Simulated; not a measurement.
Results of a calculation; reference values are marked as such.
Task: The mean radii <r> (bohr) of the occupied orbitals of an atom or ion are listed with their occupations. Code: a radial shooting solver on a logarithmic mesh with Libxc functionals. Model: scalar-relativistic Kohn-Sham, r2SCAN, spin-unpolarised, spherical densities, finite nucleus; meta-GGA in the generalised Kohn-Sham scheme; Fermi nuclear charge, rms radius of each element as measured or else 0.836 A^(1/3) + 0.57 fm.

| orbital | occ. | <r> |
|---|---|---|
| 1s | 2 | 0.01457 |
| 2s | 2 | 0.06119 |
| 2p | 6 | 0.05640 |
| 3s | 2 | 0.1577 |
| 3p | 6 | 0.1610 |
| 3d | 10 | 0.1463 |
| 4s | 2 | 0.3438 |
| 4p | 6 | 0.3683 |
| 4d | 10 | 0.3841 |
| 4f | 14 | 0.3878 |
| 5s | 2 | 0.7337 |
| 5p | 6 | 0.8263 |
| 5d | 10 | 0.9958 |
| 6s | 2 | 1.683 |
| 6p | 6 | 2.080 |
| 7s | 1 | 4.405 |

Name the element and its charge.

Result: Z = 88, radium, charge +1: Ra+ in [Rn] 7s1. The 1s radius gives Z: for a bare nucleus <r> = (2 gamma + 1)/(2Z) with gamma = sqrt(1 - (Z/c)^2), 0.01439 bohr for Z = 88, and screening makes it slightly larger (0.01457 here). The occupations add up to 87, and the charge is Z minus that.

Time and hardware: the run behind this took 5.8 s of wall time on one thread of Arm Neoverse N1. The host was shared with other jobs.
